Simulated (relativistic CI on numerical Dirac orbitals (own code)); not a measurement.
**Slater and spin-orbit integrals, Fm LV**

These numbers are calculated, not measured: Dirac-Coulomb-Breit CI, orbitals from a KLI potential per configuration, a model potential for QED, unscaled Slater integrals (own radial code, finite nucleus).

Slater integrals F^k, G^k are unscaled and averaged over j, outside the closed core [Ar] 3d10; ζ comes from projecting the Hamiltonian with its Breit term on Σ l·s of the shell.

- 4s2 4p6 4d9 4f: ζ(4d) = 268730, F^2(4d,4f) = 356930, F^4(4d,4f) = 231190, G^1(4d,4f) = 349170, G^3(4d,4f) = 245700, G^5(4d,4f) = 182030, ζ(4f) = 57935 cm⁻¹; <r>(4d) = 0.2821, <r^2>(4d) = 0.09122, <r>(4f) = 0.2594, <r^2>(4f) = 0.07611 (bohr units).
- 4s2 4p5 4d10 4f: ζ(4p) = 2.3751e+06, F^2(4p,4f) = 362980, G^2(4p,4f) = 279410, G^4(4p,4f) = 207100, ζ(4f) = 57776 cm⁻¹; <r>(4p) = 0.2794, <r^2>(4p) = 0.08886, <r>(4f) = 0.2594, <r^2>(4f) = 0.07612 (bohr units).
- 4s 4p6 4d10 4f: G^3(4s,4f) = 261380, ζ(4f) = 58248 cm⁻¹; <r>(4s) = 0.2638, <r^2>(4s) = 0.07864, <r>(4f) = 0.2593, <r^2>(4f) = 0.07605 (bohr units).

Averages of the first 10 configurations, taken without configuration mixing, which lowers the lowest level and can move excited configurations by several eV; other configurations of the list can lie among them:

| Configuration | Parity | States | Average energy above the lowest level (eV) |
| --- | --- | --- | --- |
| 4s2 4p6 4d10 | even | 1 | 0.1 |
| 4s2 4p6 4d9 4f | odd | 140 | 380.5 |
| 4s2 4p5 4d10 4f | even | 84 | 879.4 |
| 4s 4p6 4d10 4f | odd | 28 | 1369.7 |
| 4s2 4p6 4d9 5s | even | 20 | 988.0 |
| 4s2 4p6 4d9 5p | odd | 60 | 1199.0 |
| 4s2 4p6 4d9 5d | even | 100 | 1416.0 |
| 4s2 4p5 4d10 5s | odd | 12 | 1488.2 |
| 4p6 4d10 4f2 | even | 91 | 2743.6 |
| 4p6 4d9 4f3 | odd | 3640 | 3125.3 |

Time and hardware: the calculation behind this took 2.3 s of wall time on one thread of Intel Xeon Platinum 8375C (Ice Lake). The host was shared, so the time is rough.
